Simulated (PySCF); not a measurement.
C2H5S, charge -1, singlet, geometry from GFN2-xTB (a state made from the parent by changing its charge) (in this run its highest filled SCF level lies above zero, so its values depend strongly on the basis, on diffuse functions most of all); PySCF with SVWN5/cc-pVDZ.

Here is a job for PySCF.
```python
from pyscf import gto, scf, dft

mol = gto.Mole()
mol.atom = '''
    C     1.591759   -0.330922   -0.078124
    C     0.130211   -0.750307   -0.189333
    S    -1.003405    0.615084    0.152066
    H     1.792443    0.041383    0.926096
    H     2.268340   -1.168066   -0.287506
    H     1.798438    0.473749   -0.783199
    H    -0.071298   -1.568351    0.519309
    H    -0.065258   -1.132690   -1.203015
'''
mol.basis = 'cc-pvdz'
mol.charge = -1
mol.spin = 0
mol.verbose = 4
mol.build()

mf = dft.RKS(mol)
mf.xc = 'lda,vwn'
mf.kernel()
```

It wrote (shortened):

```
PySCF version 2.14.0

[INPUT] verbose = 4
[INPUT] num. atoms = 8
[INPUT] num. electrons = 34
[INPUT] charge = -1
[INPUT] spin (= nelec alpha-beta = 2S) = 0
[INPUT] symmetry False subgroup None
[INPUT] Mole.unit = angstrom
[INPUT] Symbol           X                Y                Z      unit          X                Y                Z       unit  Magmom
[INPUT]  1 C      1.591759000000  -0.330922000000  -0.078124000000 AA    3.007988566312  -0.625351948593  -0.147632963756 Bohr   0.0
[INPUT]  2 C      0.130211000000  -0.750307000000  -0.189333000000 AA    0.246063128406  -1.417874739344  -0.357787516342 Bohr   0.0
[INPUT]  3 S     -1.003405000000   0.615084000000   0.152066000000 AA   -1.896160642019   1.162340303602   0.287363092858 Bohr   0.0
[INPUT]  4 H      1.792443000000   0.041383000000   0.926096000000 AA    3.387226363894   0.078202536213   1.750067805055 Bohr   0.0
[INPUT]  5 H      2.268340000000  -1.168066000000  -0.287506000000 AA    4.286541357396  -2.207324835416  -0.543307599169 Bohr   0.0
[INPUT]  6 H      1.798438000000   0.473749000000  -0.783199000000 AA    3.398555272011   0.895255861787  -1.480031611033 Bohr   0.0
[INPUT]  7 H     -0.071298000000  -1.568351000000   0.519309000000 AA   -0.134733693229  -2.963753857188   0.981351784022 Bohr   0.0
[INPUT]  8 H     -0.065258000000  -1.132690000000  -1.203015000000 AA   -0.123319747437  -2.140473884034  -2.273368873744 Bohr   0.0

nuclear repulsion = 98.191587254128
number of shells = 30
number of NR pGTOs = 128
number of NR cGTOs = 71
basis = cc-pvdz
ecp = {}

******** <class 'pyscf.dft.rks.RKS'> ********
method = RKS
initial guess = minao
damping factor = 0
level_shift factor = 0
DIIS = <class 'pyscf.scf.diis.CDIIS'>
diis_start_cycle = 1
diis_space = 8
diis_damp = 0
SCF conv_tol = 1e-09
SCF conv_tol_grad = None
SCF max_cycles = 50
direct_scf = True
direct_scf_tol = 1e-13
XC library pyscf.dft.libxc version 7.1.2
    S. Lehtola, C. Steigemann, M. J. T. Oliveira, and M. A. L. Marques,  SoftwareX 7, 1–5 (2018)
XC functionals = lda,vwn
    P. A. M. Dirac,  Math. Proc. Cambridge Philos. Soc. 26, 376 (1930)
    F. Bloch,  Z. Phys. 57, 545 (1929)
    S. H. Vosko, L. Wilk, and M. Nusair,  Can. J. Phys. 58, 1200 (1980)
radial grids:
    Treutler-Ahlrichs [JCP 102, 346 (1995); DOI:10.1063/1.469408] (M4) radial grids

becke partition: Becke, JCP 88, 2547 (1988); DOI:10.1063/1.454033
pruning grids: <function nwchem_prune>
grids dens level: 3
symmetrized grids: False
atomic radii adjust function: <function treutler_atomic_radii_adjust>
small_rho_cutoff = 0
Set gradient conv threshold to 3.16228e-05
Initial guess from minao.
tot grids = 96160
init E= -475.245730930353
  HOMO = -0.257858507378667  LUMO = -0.0280269185177406  gap/eV = 6.25404
cycle= 1 E= -475.160961320486  delta_E= 0.0848  |g|= 0.599  |ddm|=  2.5
  HOMO = 0.206122044147958  LUMO = 0.249075820380673  gap/eV = 1.16883
cycle= 2 E= -474.947271454885  delta_E= 0.214  |g|= 0.988  |ddm|=  5.1
  HOMO = 0.0701595590708051  LUMO = 0.215987437375601  gap/eV = 3.96818
cycle= 3 E= -475.282221322277  delta_E= -0.335  |g|= 0.105  |ddm|= 4.47
  HOMO = 0.0877676026737904  LUMO = 0.206042141857095  gap/eV = 3.21841
cycle= 4 E= -475.284599444654  delta_E= -0.00238  |g|= 0.0704  |ddm|= 0.351
  HOMO = 0.0834461192310232  LUMO = 0.207320138861192  gap/eV = 3.37078
cycle= 5 E= -475.2859309401  delta_E= -0.00133  |g|= 0.0138  |ddm|= 0.0968
  HOMO = 0.0840790282715944  LUMO = 0.207396922641532  gap/eV = 3.35565
cycle= 6 E= -475.285970700786  delta_E= -3.98e-05  |g|= 0.0065  |ddm|= 0.0225
  HOMO = 0.0836484200082079  LUMO = 0.207627369474809  gap/eV = 3.37364
cycle= 7 E= -475.285983378092  delta_E= -1.27e-05  |g|= 0.00105  |ddm|= 0.012
  HOMO = 0.0835512006792887  LUMO = 0.20757938918016  gap/eV = 3.37498
cycle= 8 E= -475.285983673484  delta_E= -2.95e-07  |g|= 0.000235  |ddm|= 0.00189
  HOMO = 0.0835462050259208  LUMO = 0.207563567990166  gap/eV = 3.37468
cycle= 9 E= -475.285983691327  delta_E= -1.78e-08  |g|= 4.97e-05  |ddm|= 0.000481
  HOMO = 0.0835447466968229  LUMO = 0.207560081334402  gap/eV = 3.37463
cycle= 10 E= -475.285983692117  delta_E= -7.9e-10  |g|= 1.03e-05  |ddm|= 9.88e-05
  HOMO = 0.0835429362505593  LUMO = 0.207561153339186  gap/eV = 3.37471
Extra cycle  E= -475.285983692106  delta_E= 1.16e-11  |g|= 1.23e-05  |ddm|= 4.68e-05
converged SCF energy = -475.285983692106
```
